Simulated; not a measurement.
Values are calculated unless marked as measured or tabulated.
Polarisability of the rhodium ion Rh+, [Kr] 4d8, at imaginary frequency. Code: a radial shooting solver on a logarithmic mesh with Libxc functionals. Model: non-relativistic Kohn-Sham, exchange-only LDA, spin-polarised, spherical densities, point nucleus; open shells are filled with parallel spins first (spin-orbit coupling, left out, can overturn this in heavy ions); relativity is left out, which matters for an element this heavy. Response by self-consistent Sternheimer equations with the Hartree and adiabatic exchange-only LDA kernel.

w (hartree)  alpha1(iw) (bohr^3)
0.00266                    14.41
0.0143                     14.39
0.0360                     14.29
0.0697                     13.99
0.118                      13.30
0.186                      12.11
0.280                      10.46
0.413                      8.573
0.605                      6.669
0.892                      4.862
1.35                       3.231
2.12                       1.867
3.59                      0.8738
6.94                      0.3042
17.5                     0.06916

Static values: alpha1 = 14.41 bohr^3 (2.135 angstrom^3; uncoupled 22.33). C6 = 90.04, triple-dipole C9 = 858.8 atomic units. One-pole (London) frequency 4 C6 / (3 alpha1^2) = 0.578 hartree, against 0.437 for minus the highest occupied eigenvalue. The dipole shielding factor is 0.978, as the force sum rule N/Z = 0.978 demands.

The calculation behind this needed 4.7 s on one thread (processor not recorded).
